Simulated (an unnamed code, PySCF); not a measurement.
Reaction R1 → P1, each structure at its B3LYP-D3(BJ)/def2-TZVP stationary point, reached from a drawn start; harmonic modes at that level show minima.
P1, C3H8Cl (SMILES CCC.[Cl]) (charge 0, multiplicity 2):
```xyz
12

C      1.0573     0.7087    -0.4851
C      0.0018    -0.3508    -0.2922
C     -1.3408     0.1182     0.2090
H      2.0180     0.2747    -0.7615
H      0.7526     1.3903    -1.2872
H      1.1922     1.3013     0.4210
H      0.4297    -1.0891     0.5580
H     -0.0742    -1.0368    -1.1384
H     -2.0121    -0.7176     0.4049
H     -1.2384     0.7028     1.1245
H     -1.8121     0.7588    -0.5449
Cl     1.0260    -2.0603     1.7918
```
R1, C3H8Cl (SMILES CCC.[Cl]) (charge 0, multiplicity 2):
```xyz
12

C      0.7886     0.5930    -0.2148
C     -0.1758    -0.5444     0.0340
C     -1.5538    -0.0262     0.4617
H      1.8076     0.1585    -0.5328
H      0.5002     1.2428    -1.0420
H      1.0110     1.1851     0.6737
H      0.2246    -1.2032     0.8079
H     -0.2754    -1.1467    -0.8717
H     -2.2381    -0.8580     0.6374
H     -1.4876     0.5562     1.3829
H     -1.9910     0.6130    -0.3081
Cl     3.3896    -0.5699    -1.0282
```

P less R. No zero-point or thermal terms; open shells are unrestricted. One arrangement of each flexible species, with no search for the lowest. No counterpoise correction.

Frozen-core correlation throughout.

The values were computed with the unnamed code; PySCF for the D3/D4 terms. Each number belongs to the level named beside it.

Total energies in hartree:

| structure | PBE/def2-TZVPPD | B3LYP-D3(BJ)/def2-TZVPPD | CCSD(T)/aug-cc-pV(D+d)Z |
|---|---|---|---|
| P1 | -578.983970 | -579.386189 | -578.422663 |
| R1 | -578.977442 | -579.381113 | -578.419392 |

Task: Work out the reaction energy at each level in kcal/mol (1 hartree = 627.50947 kcal/mol), and say how far PBE/def2-TZVPPD lies from CCSD(T)/aug-cc-pV(D+d)Z.

Result: 
- PBE/def2-TZVPPD: (-578.983970) − (-578.977442) = -0.006528 hartree = -4.10 kcal/mol
- B3LYP-D3(BJ)/def2-TZVPPD: (-579.386189) − (-579.381113) = -0.005076 hartree = -3.19 kcal/mol
- CCSD(T)/aug-cc-pV(D+d)Z: (-578.422663) − (-578.419392) = -0.003271 hartree = -2.05 kcal/mol
PBE/def2-TZVPPD less CCSD(T)/aug-cc-pV(D+d)Z: -2.05 kcal/mol. CCSD(T)/aug-cc-pV(D+d)Z is the level counted from, the highest shown, and no exact or measured value.
